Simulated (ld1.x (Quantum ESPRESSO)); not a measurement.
## Br: PAW pseudisation with LDA (PZ), scalar-relativistic reference atom.

```
Element                 : Br
Generator               : ld1.x (Quantum ESPRESSO) 7.5
Type                    : PAW
Functional              : LDA (PZ)
Relativity              : scalar-relativistic
Frozen core             : [Ar]
Valence charge          : 17
Reference configuration : 3d10 4s2 4p4 (charge +1)
Partial waves           : 4s (bound): rcut 0.95, rcutus 1.20 bohr; 4s channel at -1.4 Ry: rcut 0.95, rcutus 1.20 bohr; 4p (bound): rcut 1.25, rcutus 1.45 bohr; 4p channel at -0.65 Ry: rcut 1.25, rcutus 1.45 bohr; 3d (bound): rcut 0.45, rcutus 0.55 bohr; 3d channel at -0.75 Ry: rcut 0.45, rcutus 0.55 bohr
Local potential         : all-electron potential smoothed inside 0.90 bohr (lloc = -1)
Core correction         : a·sin(br)/r model core, default radius (ld1.x builds one for every PAW set, though the input has nlcc=.false.)
Augmentation charge     : BG, radius 0.45 bohr
```

All-electron outer shells of the reference configuration (LDA (PZ), scalar-relativistic, ld1.x):

```csv
shell,level (eV),outermost node (bohr),outermost maximum (bohr)
3p,-184.43,0.21,0.48
3d,-78.20,–,0.43
4s,-30.59,0.67,1.39
4p,-17.64,0.70,1.62
```

(1) Does this generation succeed?

## Answers

(1) No. ld1.x (Quantum ESPRESSO) 7.5 stopped with "run_pseudo: Errors in PS-KS equation": the pseudo-atom solver did not find the valence states with the expected number of nodes, which is the usual sign of a ghost state. Before that it printed "Warning: n=1, l=0 expected 0 nodes, found 1".

Run time: the run behind this lasted 0.82 s of wall time on one thread (processor not recorded).
